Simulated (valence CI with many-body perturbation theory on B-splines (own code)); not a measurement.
# Rn¹⁴⁺: E2, M1 decay

Level of theory: relativistic CI+MBPT: four valence electrons over a frozen Dirac-Fock core [Xe] 4f14, radial functions for each j: 9 s, 9 p, 10 d, 8 f, 5 g, 3 h, 1 i, with the one-electron correlation potential Σ1, the two-electron term Σ2, the three-electron term Σ3, Breit, model QED; selected CI, second order for the rest (own B-spline code, finite nucleus).

No measured levels were compared; by estimate terms of the open shell hold to 2 to 4 % of their energy, and close levels can change places. The list stops below the first excitations out of the core. Only levels of the ground parity were solved; by the run's estimate the other parity begins above the list, which can be wrong where configurations are misplaced.

Lines 51 to 100 of 120 in falling wavelength, among levels below 60.530 eV, chosen from the decays that carry over 1 % of a level's rate. Wavelengths and rates use the calculated energies, so an error of 2000 cm⁻¹ moves a line at 205.6 nm by 4.1 % and its rate by three times that or more. Electric multipoles are in the length gauge, E1 and E2 with the static RPA response of the core. S is in atomic units (e²a₀⁴ for E2 and M2, e²a₀⁶ for E3), for M1 in squared Bohr magnetons. Weak lines are less certain than strong ones. Lines between different terms over intervals too small for the method are left out, as are lines whose strength nearly cancels. The highest levels of a list are the least certain.

Levels are named by their leading jj configuration (3d3/2^4 stands for four electrons in 3d with j = 3/2), which in mixed levels can hold well under half, so a name can repeat and another be missing. Letters in brackets count levels of one name in rising energy.

| λ vac (nm) | Upper | Lower | Type | A (s⁻¹) | S (a.u.) |
| --- | --- | --- | --- | --- | --- |
| 205.6 | (5d3/2 5d5/2^3) J=5 | (5d3/2^2 5d5/2^2) J=5 | M1 | 5.48e+02 | 1.94e+00 |
| 204.8 | (5d3/2^3 5d5/2) J=2 | (5d3/2^4) J=0 | E2 | 1.39e+00 | 2.23e-01 |
| 204.7 | (5d3/2 5d5/2^3) J=2 [a] | (5d3/2^2 5d5/2^2) J=2 [b] | M1 | 6.32e+02 | 1.00e+00 |
| 202.1 | (5d3/2^2 5d5/2^2) J=4 [b] | (5d3/2^3 5d5/2) J=3 | M1 | 2.43e+02 | 6.69e-01 |
| 202.1 | (5d3/2 5d5/2^3) J=3 [a] | (5d3/2^2 5d5/2^2) J=2 [a] | M1 | 1.99e+03 | 4.25e+00 |
| 201.2 | (5d3/2 5d5/2^3) J=2 [a] | (5d3/2^2 5d5/2^2) J=3 [b] | M1 | 9.25e+02 | 1.40e+00 |
| 200.4 | (5d3/2^2 5d5/2^2) J=3 [b] | (5d3/2^3 5d5/2) J=3 | M1 | 1.25e+02 | 2.62e-01 |
| 197.1 | (5d3/2^2 5d5/2^2) J=2 [b] | (5d3/2^3 5d5/2) J=3 | M1 | 5.14e+00 | 7.30e-03 |
| 196.5 | (5d3/2 5d5/2^3) J=6 | (5d3/2^2 5d5/2^2) J=5 | M1 | 9.47e+02 | 3.47e+00 |
| 195.6 | (5d3/2 5d5/2^3) J=3 [b] | (5d3/2^2 5d5/2^2) J=2 [b] | M1 | 4.63e+02 | 9.00e-01 |
| 194.9 | (5d3/2 5d5/2^3) J=3 [c] | (5d3/2^2 5d5/2^2) J=4 [c] | M1 | 6.01e+02 | 1.15e+00 |
| 194.3 | (5d3/2 5d5/2^3) J=4 [a] | (5d3/2^2 5d5/2^2) J=3 [a] | M1 | 7.42e+02 | 1.82e+00 |
| 192.4 | (5d3/2 5d5/2^3) J=3 [b] | (5d3/2^2 5d5/2^2) J=3 [b] | M1 | 9.29e+02 | 1.72e+00 |
| 191.2 | (5d3/2 5d5/2^3) J=3 [c] | (5d3/2^2 5d5/2^2) J=2 [c] | M1 | 5.84e+02 | 1.06e+00 |
| 190.8 | (5d3/2 5d5/2^3) J=1 [b] | (5d3/2^2 5d5/2^2) J=2 [c] | M1 | 8.17e+02 | 6.31e-01 |
| 190.8 | (5d3/2 5d5/2^3) J=3 [b] | (5d3/2^2 5d5/2^2) J=4 [b] | M1 | 3.30e+02 | 5.95e-01 |
| 190.8 | (5d3/2^2 5d5/2^2) J=2 [a] | (5d3/2^3 5d5/2) J=1 | M1 | 1.89e+03 | 2.43e+00 |
| 188.5 | (5d3/2^2 5d5/2^2) J=4 [b] | (5d3/2^3 5d5/2) J=4 | M1 | 1.63e+01 | 3.64e-02 |
| 187.0 | (5d3/2^2 5d5/2^2) J=3 [b] | (5d3/2^3 5d5/2) J=4 | M1 | 8.73e+02 | 1.48e+00 |
| 184.3 | (5d3/2 5d5/2^3) J=4 [a] | (5d3/2^2 5d5/2^2) J=4 [a] | M1 | 1.55e+03 | 3.24e+00 |
| 183.1 | (5d3/2 5d5/2^3) J=4 [b] | (5d3/2^2 5d5/2^2) J=4 [c] | M1 | 1.02e+03 | 2.10e+00 |
| 182.0 | (5d3/2 5d5/2^3) J=0 | (5d3/2^2 5d5/2^2) J=1 | M1 | 2.04e+03 | 4.57e-01 |
| 177.8 | (5d3/2^2 5d5/2^2) J=3 [b] | (5d3/2^3 5d5/2) J=2 | M1 | 5.28e+01 | 7.71e-02 |
| 177.0 | (5d3/2 5d5/2^3) J=1 [a] | (5d3/2^2 5d5/2^2) J=2 [a] | M1 | 1.82e+03 | 1.12e+00 |
| 175.2 | (5d3/2^2 5d5/2^2) J=2 [b] | (5d3/2^3 5d5/2) J=2 | M1 | 2.20e+02 | 2.20e-01 |
| 175.0 | (5d3/2^2 5d5/2^2) J=2 [d] | (5d3/2^2 5d5/2^2) J=2 [a] | M1 | 1.37e+01 | 1.36e-02 |
| 173.2 | (5d3/2 5d5/2^3) J=2 [a] | (5d3/2^2 5d5/2^2) J=1 | M1 | 6.33e+02 | 6.10e-01 |
| 171.5 | (5d3/2 5d5/2^3) J=5 | (5d3/2^2 5d5/2^2) J=4 [a] | M1 | 2.74e+02 | 5.63e-01 |
| 169.8 | (5d3/2 5d5/2^3) J=2 [b] | (5d3/2^2 5d5/2^2) J=2 [c] | M1 | 8.11e+02 | 7.36e-01 |
| 162.8 | (5d3/2 5d5/2^3) J=1 [a] | (5d3/2^2 5d5/2^2) J=0 [a] | M1 | 2.01e+03 | 9.62e-01 |
| 147.0 | (5d3/2 5d5/2^3) J=2 [a] | (5d3/2^2 5d5/2^2) J=3 [a] | M1 | 1.11e+03 | 6.52e-01 |
| 146.8 | (5d3/2^2 5d5/2^2) J=2 [c] | (5d3/2^3 5d5/2) J=3 | M1 | 2.20e+03 | 1.29e+00 |
| 144.7 | (5d3/2^2 5d5/2^2) J=4 [c] | (5d3/2^3 5d5/2) J=3 | M1 | 5.66e+02 | 5.72e-01 |
| 143.3 | (5d3/2 5d5/2^3) J=1 [b] | (5d3/2^2 5d5/2^2) J=2 [b] | M1 | 8.89e+01 | 2.91e-02 |
| 142.2 | (5d3/2 5d5/2^3) J=3 [b] | (5d3/2^2 5d5/2^2) J=3 [a] | M1 | 3.25e+02 | 2.43e-01 |
| 140.9 | (5d3/2 5d5/2^3) J=3 [c] | (5d3/2^2 5d5/2^2) J=4 [b] | M1 | 8.39e+01 | 6.10e-02 |
| 139.2 | (5d3/2 5d5/2^3) J=3 [b] | (5d3/2^2 5d5/2^2) J=2 [a] | M1 | 5.79e+01 | 4.05e-02 |
| 136.8 | (5d3/2 5d5/2^3) J=3 [b] | (5d3/2^2 5d5/2^2) J=4 [a] | M1 | 3.99e+02 | 2.66e-01 |
| 136.8 | (5d3/2^2 5d5/2^2) J=2 [b] | (5d3/2^3 5d5/2) J=1 | M1 | 1.32e+02 | 6.27e-02 |
| 135.4 | (5d3/2 5d5/2^3) J=4 [b] | (5d3/2^2 5d5/2^2) J=3 [b] | M1 | 7.20e+02 | 5.97e-01 |
| 134.3 | (5d3/2^2 5d5/2^2) J=2 [c] | (5d3/2^3 5d5/2) J=2 | M1 | 5.08e+02 | 2.28e-01 |
| 127.2 | (5d3/2 5d5/2^3) J=1 [b] | (5d3/2^2 5d5/2^2) J=1 | M1 | 4.14e+02 | 9.46e-02 |
| 126.7 | (5d3/2^2 5d5/2^2) J=0 [b] | (5d3/2^2 5d5/2^2) J=1 | M1 | 7.52e+02 | 5.67e-02 |
| 125.7 | (5d3/2 5d5/2^3) J=3 [a] | (5d3/2^3 5d5/2) J=3 | M1 | 7.97e+01 | 4.11e-02 |
| 120.4 | (5d3/2 5d5/2^3) J=4 [a] | (5d3/2^3 5d5/2) J=3 | M1 | 8.40e+01 | 4.90e-02 |
| 117.4 | (5d3/2 5d5/2^3) J=2 [b] | (5d3/2^2 5d5/2^2) J=1 | M1 | 4.54e+02 | 1.36e-01 |
| 117.3 | (5d3/2 5d5/2^3) J=4 [b] | (5d3/2^2 5d5/2^2) J=5 | M1 | 1.17e+03 | 6.28e-01 |
| 116.4 | (5d3/2 5d5/2^3) J=3 [a] | (5d3/2^3 5d5/2) J=2 | M1 | 2.93e+02 | 1.20e-01 |
| 114.7 | (5d3/2^2 5d5/2^2) J=2 [d] | (5d3/2^3 5d5/2) J=3 | E2 | 1.41e+01 | 1.25e-01 |
| 114.7 | (5d3/2^2 5d5/2^2) J=2 [d] | (5d3/2^3 5d5/2) J=3 | M1 | 6.26e+00 | 1.75e-03 |

Cost: the run behind this needed 2.9 min on one thread of Arm Neoverse V2. The host was shared, so the time is rough.
